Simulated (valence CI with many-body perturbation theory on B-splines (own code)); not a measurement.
# Energy levels of Rf99+

Computed by relativistic CI+MBPT: three valence electrons over a frozen Dirac-Fock core [He], radial functions for each j: 11 s, 11 p, 10 d, 8 f, 5 g, 2 h, with the one-electron correlation potential Σ1, the two-electron term Σ2, the three-electron term Σ3, Breit, model QED; selected CI, second order for the rest, scaled by the run's own slope (own B-spline code, finite nucleus).

No measured spectrum was set against this ion. As an estimate, large intervals hold to a few tenths of a per cent, small ones and those within an open d or f shell to about a per cent.

Levels 136 to 180 of 195, with energies above the lowest level, (2s^2 2p1/2) J=1/2. "Leading %" is the weight of the configuration and term that name the level; weights of strongly mixed levels are sums over their largest components and can fall short. In the jj column 3d3/2^4 stands for four electrons in 3d with j = 3/2. Lifetimes count E1, E2, E3, M1 and M2 decay at the calculated energies, and are blank where another channel may lead or the interval is too uncertain; long ones can be off by a factor of two.

```csv
No.,Configuration,Term,J,E (× 10³ cm⁻¹),Leading %,Lifetime,g,Second component,Leading jj
136,2p2 3d,4D,7/2,293840,48,1.72 fs,1.274,37 % 2p2 3d 4F,2p1/2 2p3/2 3d5/2 (100 %)
137,2p2 3d,2G,9/2,293930,66,1.99 fs,1.131,34 % 2p2 3d 4F,2p1/2 2p3/2 3d5/2 (100 %)
138,2p2 3d,2P,3/2,294030,47,195 as,1.301,22 % 2p2 3d 4P,2p1/2 2p3/2 3d5/2 (100 %)
139,2p2 3d,2F,5/2,294040,42,181 as,1.069,21 % 2p2 3d 2D,2p1/2 2p3/2 3d5/2 (100 %)
140,2p2 3d,2D,5/2,294200,42,95.4 as,1.269,40 % 2p2 3d 4P,2p1/2 2p3/2 3d5/2 (100 %)
141,2p2 3d,2F,7/2,294250,72,93.1 as,1.100,15 % 2p2 3d 4F,2p1/2 2p3/2 3d5/2 (100 %)
142,2p2 3d,2D,3/2,294410,59,134 as,0.925,25 % 2p2 3d 2P,2p1/2 2p3/2 3d5/2 (100 %)
143,2p2 3d,2P,1/2,294450,54,132 as,1.276,39 % 2p2 3d 2S,2p1/2 2p3/2 3d5/2 (100 %)
144,2s2 5s,2S,1/2,299990,98,1.46 fs,1.986,,2s^2 5s (98 %)
145,2s2 5p,2P°,1/2,300220,98,2.10 fs,0.650,,2s^2 5p1/2 (98 %)
146,2s 2p 5s,4P°,1/2,302500,74,1.55 fs,2.131,26 % 2s 2p 5s 2P°,2s 2p1/2 5s (100 %)
147,2s 2p 5p,4D,1/2,302700,63,1.30 fs,0.464,22 % 2s 2p 5p 2P,2s 2p1/2 5p1/2 (100 %)
148,2s 2p 5s,4P°,3/2,302820,56,1.51 fs,1.478,44 % 2s 2p 5s 2P°,2s 2p1/2 5s (100 %)
149,2s 2p 5s,2P°,1/2,302880,85,1.59 fs,0.825,15 % 2s 2p 5s 4P°,2s 2p1/2 5s (100 %)
150,2s 2p 5p,4D,3/2,303020,38,1.02 fs,1.033,36 % 2s 2p 5p 2D,2s 2p1/2 5p1/2 (100 %)
151,2s 2p 5p,4P,1/2,303100,38,1.56 fs,1.602,21 % 2s 2p 5p 2P,2s 2p1/2 5p1/2 (100 %)
152,2s2 5p,2P°,3/2,304010,98,5.51 fs,1.323,,2s^2 5p3/2 (98 %)
153,2s2 5d,2D,3/2,304130,98,551 as,0.788,,2s^2 5d3/2 (98 %)
154,2s2 5d,2D,5/2,305020,98,668 as,1.189,,2s^2 5d5/2 (98 %)
155,2s2 5f,2F°,5/2,305080,98,1.21 fs,0.846,,2s^2 5f5/2 (98 %)
156,2s2 5f,2F°,7/2,305490,98,1.30 fs,1.132,,2s^2 5f7/2 (98 %)
157,2s2 5g,2G,7/2,305500,98,2.22 fs,0.878,,2s^2 5g7/2 (98 %)
158,2s2 5g,2G,9/2,305740,98,2.29 fs,1.101,,2s^2 5g9/2 (98 %)
159,2s 2p 5p,4P,3/2,306510,29,2.84 fs,1.344,27 % 2s 2p 5p 4D,2s 2p1/2 5p3/2 (100 %)
160,2s 2p 5d,4F°,3/2,306610,54,925 as,0.724,16 % 2s 2p 5d 2D°,2s 2p1/2 5d3/2 (100 %)
161,2s 2p 5p,2P,1/2,306790,24,1.45 fs,1.564,15 % 2s 2p 5p 2S,2s 2p1/2 5p3/2 (70 %)
162,2s 2p 5p,2D,5/2,306840,44,5.73 fs,1.283,40 % 2s 2p 5p 4D,2s 2p1/2 5p3/2 (100 %)
163,2s 2p 5p,2D,3/2,306840,37,1.99 fs,1.274,27 % 2s 2p 5p 2P,2s 2p1/2 5p3/2 (100 %)
164,2s 2p 5d,2F°,5/2,306930,39,1.66 fs,0.965,35 % 2s 2p 5d 4F°,2s 2p1/2 5d3/2 (100 %)
165,2s 2p 5d,4D°,1/2,306950,44,349 as,0.515,38 % 2s 2p 5d 2P°,2s 2p1/2 5d3/2 (88 %)
166,2s 2p 5d,2D°,3/2,306960,29,559 as,0.972,22 % 2s 2p 5d 4F°,2s 2p1/2 5d3/2 (100 %)
167,2p2 5s,4P,1/2,306970,31,1.62 fs,1.809,23 % 2p2 5s 2S,2p1/2^2 5s (69 %)
168,2p2 5p,2P°,1/2,307120,41,1.70 fs,0.631,32 % 2p2 5p 4D°,2p1/2^2 5p1/2 (86 %)
169,2s 2p 5d,4D°,5/2,307520,27,665 as,1.211,24 % 2s 2p 5d 2F°,2s 2p1/2 5d5/2 (100 %)
170,2s 2p 5f,4G,5/2,307560,43,1.25 fs,0.844,19 % 2s 2p 5f 4F,2s 2p1/2 5f5/2 (100 %)
171,2s 2p 5d,2F°,7/2,307840,44,663 as,1.199,34 % 2s 2p 5d 4F°,2s 2p1/2 5d5/2 (100 %)
172,2s 2p 5d,2F°,5/2,307850,33,665 as,1.169,30 % 2s 2p 5d 2D°,2s 2p1/2 5d5/2 (100 %)
173,2s 2p 5d,2P°,3/2,307860,40,668 as,1.171,29 % 2s 2p 5d 2D°,2s 2p1/2 5d5/2 (100 %)
174,2s 2p 5f,2G,7/2,307890,41,1.26 fs,0.954,33 % 2s 2p 5f 4G,2s 2p1/2 5f5/2 (100 %)
175,2s 2p 5f,4G,5/2,307900,31,1.24 fs,0.891,31 % 2s 2p 5f 2F,2s 2p1/2 5f5/2 (100 %)
176,2s 2p 5f,4F,3/2,307900,45,1.22 fs,0.694,44 % 2s 2p 5f 2D,2s 2p1/2 5f5/2 (100 %)
177,2s 2p 5f,2G,7/2,307980,25,1.31 fs,1.137,25 % 2s 2p 5f 4D,2s 2p1/2 5f7/2 (100 %)
178,2s 2p 5g,4H°,7/2,307980,41,2.22 fs,0.878,20 % 2s 2p 5g 4G°,2s 2p1/2 5g7/2 (100 %)
179,2s 2p 5g,4F°,9/2,308220,26,2.29 fs,1.101,24 % 2s 2p 5g 4G°,2s 2p1/2 5g9/2 (100 %)
180,2s 2p 5f,2G,9/2,308300,44,1.31 fs,1.153,31 % 2s 2p 5f 4G,2s 2p1/2 5f7/2 (100 %)
```

Time and hardware: the calculation behind this took 70 s (wall time) on one thread of Arm Neoverse V2. The host was shared with other jobs.
